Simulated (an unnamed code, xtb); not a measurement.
**Isomers of C5H7N2O+ in order of energy**

7 gas-phase structures of C5H7N2O+, from a drawn sample of its isomers (lower ones may exist). Each was relaxed with GFN2-xTB; where two conformers were screened, the lower at r2SCAN-D4/def2-SVP is listed:

A. `CC(=O)[n+]1cc[nH]c1`, a singlet
B. `Cc1[nH+]ccn1C=O`, a singlet
C. `CC(=O)c1c[nH+]c[nH]1`, a singlet
D. `Cc1[nH]cc(C=O)[nH+]1`, a singlet
E. `OC[n+]1ccncc1`, a singlet
F. `C[n+]1c[nH]c(C=O)c1`, a singlet
G. `Cc1cn(C=O)c[nH+]1`, a singlet

**Question.** Make a reasoned guess at their ranking by r2SCAN-D4/def2-SVP single-point energy.

**Answer.** Calculated order at r2SCAN-D4/def2-SVP: D (0.0), C (0.7), A (8.3), B (11.2), G (24.6), F (44.6), E (139.4) kJ/mol. Less than 1 kcal/mol parts D and C; A and B, so the order within those pairs means little.

Energies above the lowest of each column, in kJ/mol; the last columns are at B3LYP-D3(BJ)/def2-SVP geometries and were run for some of them only (a dash: not run or not comparable):

| structure | GFN2-xTB | HF/STO-3G | r2SCAN-D4/def2-SVP | B3LYP-D3(BJ)/def2-SVP | CCSD(T)/def2-SVP + ΔMP2/def2-TZVPP |
| --- | --- | --- | --- | --- | --- |
| D | 28.7 | 4.3 | 0.0 | 0.0 | 1.0 |
| C | 27.1 | 24.0 | 0.7 | 2.4 | 0.0 |
| A | 0.0 | 7.3 | 8.3 | 8.4 | 4.8 |
| B | 3.6 | 0.0 | 11.2 | 9.3 | 9.7 |
| G | 19.3 | 13.2 | 24.6 | 22.5 | 20.6 |
| F | 38.9 | 37.2 | 44.6 | 40.0 | – |
| E | 121.1 | 132.5 | 139.4 | – | – |

CCSD(T)/def2-SVP + ΔMP2/def2-TZVPP puts C lowest of those it was run on, with D within 1 kcal/mol; GFN2-xTB picks A, HF/STO-3G picks B. CCSD(T)/def2-SVP + ΔMP2/def2-TZVPP orders those it was run on as C (0.0), D (1.0), A (4.8), B (9.7), G (20.6) kJ/mol. Less than 1 kcal/mol parts C and D; D and A, so the order within those pairs means little. Flexible structures stand in one conformer each, not always the lowest. Frequencies (GFN2-xTB) were run for A, B, C, D, G alone. ΔMP2 is the change of the MP2 energy from the smaller to the larger basis.

Over these structures GFN2-xTB departs from r2SCAN-D4/def2-SVP by 14.9 kJ/mol on average once a common shift is removed. The r2SCAN-D4/def2-SVP energy: about 1.6 s on a shared host (unnamed code).

Hardware used for the timed runs behind this: 4 threads of Arm Neoverse V2. The machines were shared, and the unnamed code was a development build.
